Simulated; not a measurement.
**Abstraction of F: AlF3 + Si(CH3)F2 → AlF2 + Si(CH3)F3**

Species: AlF3 `[F][Al]([F])[F]`, singlet; Si(CH3)F2, doublet; AlF2 `[F][Al][F]`, doublet; Si(CH3)F3 (methyltrifluorosilane), singlet. A radical takes F: the energy is the difference in strength between the Al–F bond broken and the Si–F bond made.

Shapes, held fixed at every level: PBE0-D4/def2-TZVP. Programs: an electronic-structure code. Electronic energies: no zero-point or thermal term.

```csv
level,kind,ΔE (kJ/mol),less CCSD(T)/CBS estimate
SPW92/def2-TZVPP,LDA,-57.0,-13.3
PBE-D4/def2-TZVPP,GGA,-42.6,+1.1
wB97M-V/def2-TZVPP,range-separated hybrid,-47.0,-3.3
MP2/def2-TZVPP,perturbation theory,-46.6,-2.9
CCSD(T)/def2-SVP,coupled cluster or CI,-26.7,+17.0
CCSD/def2-TZVPP,coupled cluster or CI,-45.0,-1.3
CCSD(T)/CBS estimate,coupled cluster or CI,-43.7,0.0
```

The highest level, CCSD(T)/CBS estimate, gives ΔE = -43.7 kJ/mol; the levels span -57.0 to -26.7. The column of differences is taken from that level and isn't an error. No measured value is set beside it here. Open shells run unrestricted unless RO is named. The CBS estimate extrapolates MP2 from def2-TZVPP and def2-QZVPP and adds CCSD(T) − MP2 in the triple-zeta set, cores frozen.

Cost: 23 of the runs behind this (inputs of 3 to 8 atoms) took 0.2 to 71 s of wall time each (median 2.7 s), on 2 to 4 threads of AMD EPYC 9R45 (where recorded). Some hosts were shared with other jobs. The program was a development build.
